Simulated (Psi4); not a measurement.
C$_{4}$H$_{10}$O$_{2}$, charge -1, doublet, at the geometry of the source list (a state made from the parent by changing its charge; the spin is typed, not shown lowest) (a gas-phase anion, which may not be bound at this level).

Input for Psi4:
```
memory 2 GB

molecule {
-1 2
  C     2.54090000    0.44440000   -0.00820000
  O     1.37100000   -0.18980000    0.43580000
  C     0.22760000    0.17020000   -0.31120000
  C    -0.97310000   -0.56690000    0.29040000
  C    -2.25710000   -0.24300000   -0.46130000
  O    -1.14140000   -0.19520000    1.63950000
  H     2.45520000    1.53540000    0.06930000
  H     3.34660000    0.09480000    0.63380000
  H     2.76200000    0.18360000   -1.05040000
  H     0.06420000    1.25710000   -0.25040000
  H     0.35690000   -0.10640000   -1.36760000
  H    -0.76740000   -1.64900000    0.23140000
  H    -2.45540000    0.82340000   -0.40320000
  H    -2.17160000   -0.53950000   -1.50240000
  H    -3.08510000   -0.77370000   -0.00230000
  H    -0.27340000   -0.24560000    2.05670000
}

set basis def2-svp
set reference uhf
set freeze_core true
set mp2_type conv
set scf_type pk
set puream true
set d_convergence 1e-8

energy('mp2')
print_variables()
```

**Question.** What does this run give for the SCF-reference <S^2>, total energy, nuclear repulsion energy, MP2 correlation energy, number of basis functions?

**Answer.** 
```json
{
 "SCF-reference <S^2>": "0.754",
 "total_energy": "-307.5670 Eh",
 "nuclear_repulsion_energy": "261.3371 Eh",
 "MP2 correlation energy": "-0.9626 Eh",
 "number_of_basis_functions": "134"
}
```

A gas-phase anion may not be bound at this level; its values then depend on the basis.

These values belong to the state on which the SCF converged, which isn't shown to be the lowest.
